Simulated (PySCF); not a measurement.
PySCF was given this input:
```python
from pyscf import gto, scf, dft, tdscf

mol = gto.M(
    atom='''
O    -0.00202356    0.00502782    1.40163302
C    -0.00028613    0.00071094    0.19819253
C    -0.00598572    1.26596943   -0.62421820
C     0.00777494   -1.27041500   -0.61510003
H     0.00018810    2.13672408    0.02569315
H    -0.00028442   -2.13648476    0.04102096
H    -0.89240581    1.29081337   -1.25420279
H     0.86770223    1.28962202   -1.27163889
H     0.89601009   -1.29976872   -1.24232811
H    -0.86404026   -1.29872071   -1.26485435
''',
    basis='6-31g',
    verbose=4,
)

mf = dft.RKS(mol)
mf.xc = 'pbe0'
mf.kernel()
td = mf.TDDFT()
td.nstates = 5
td.kernel()
td.analyze()
```

Question: What does this run give for the nuclear repulsion energy, dipole moment, number of basis functions?

Answer: 
```
Item                            Result
-------------------------  -----------
nuclear repulsion energy   120.0195 Eh
dipole moment                   3.08 D
number of basis functions           48
```

Question: Roughly what does it cost on one core?

Answer: about 80 core-seconds (a rough figure).
